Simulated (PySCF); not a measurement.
Geometry:
```
atom   x (Å)   y (Å)   z (Å)
 In1  -1.591  -0.564  -0.019
 Cl2  -2.554   0.487   1.825
 Cl3  -2.851  -1.961  -1.380
  O4   0.362  -1.274   0.433
  C5   0.765  -1.965   1.601
 In6   1.562   0.153  -0.584
 Cl7   2.419   1.688   0.945
 Cl8   2.685  -0.830  -2.361
  O9  -0.388   0.820  -1.099
 C10  -0.705   2.197  -1.223
 H11   0.069  -2.792   1.811
 H12   1.765  -2.402   1.449
 H13   0.799  -1.295   2.476
 H14   0.057   2.702  -1.836
 H15  -1.675   2.311  -1.731
 H16  -0.753   2.694  -0.240
```

Geometry: PBE0-D3(BJ)/def2-SVP; GIAO absolute shieldings from PySCF 2.14, gas phase, scalar relativity only through the core potential, averaged over equivalent atoms.

At PBE0/pcSseg-1 (def2-TZVP on In) (294 basis functions, 110 s wall time on 1 thread of an Arm Neoverse V1, shared host):
| atoms | σ (ppm) |
| --- | --- |
| Cl2/Cl3/Cl7/Cl8 | 991.9 |
| O4/O9 | 294.2 |
| C5/C10 | 127.1 |
| H11/H12/H13/H14/H15/H16 | 27.41 |

Question: What do these become at B3LYP/pcSseg-1 (def2-TZVP on In)?

Answer: 
| atoms | σ at B3LYP/pcSseg-1 (def2-TZVP on In) | change |
| --- | --- | --- |
| Cl2/Cl3/Cl7/Cl8 | 967.8 | -24.1 |
| O4/O9 | 282.6 | -11.6 |
| C5/C10 | 121.2 | -5.9 |
| H11/H12/H13/H14/H15/H16 | 27.49 | +0.08 |

The largest change is at Cl2/Cl3/Cl7/Cl8 (chlorine bonded to In). Cost: 294 basis functions, 94 s wall time on 1 thread of an Arm Neoverse V1, shared host.

In is described by an effective core potential, so it has no shielding of its own here; spin–orbit effects on the atoms bonded to it, which can be large, are absent, and the values of these neighbours are rough.
